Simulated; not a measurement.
Species: He+. Configuration: 1s1.

Method: non-relativistic Kohn-Sham, LDA (Slater exchange, Perdew-Zunger correlation), spin-polarised, spherical densities, point nucleus; open shells are filled with parallel spins first; computed with a radial shooting solver on a logarithmic mesh with Libxc functionals.

Energy parts (hartree):
| part | energy |
|---|---|
| total | -1.94188 |
| kinetic | 1.92375 |
| electron-nucleus | -3.92255 |
| Hartree | 0.60946 |
| exchange-correlation | -0.55254 |

Orbitals (lengths in bohr, moments of r in powers of bohr; <r^-3> diverges for s and p1/2; r(max) is where P^2 peaks):
1s up: occ. 1; eigenvalue (hartree) -1.51056; <r^4> 1.642; <r^2> 0.7998; r(max) 0.5052

The highest occupied level is 1s up at -41.105 eV. Virial ratio -V/T = 2.00942. The density falls to 0.001 e/bohr^3 at r = 2.01 bohr. The spin density at the nucleus is 2.469 e/bohr^3 (1s 2.469), a Fermi contact field of 129 T.

Cost: the calculation behind this needed 0.02 s (wall time) on one thread (processor not recorded).
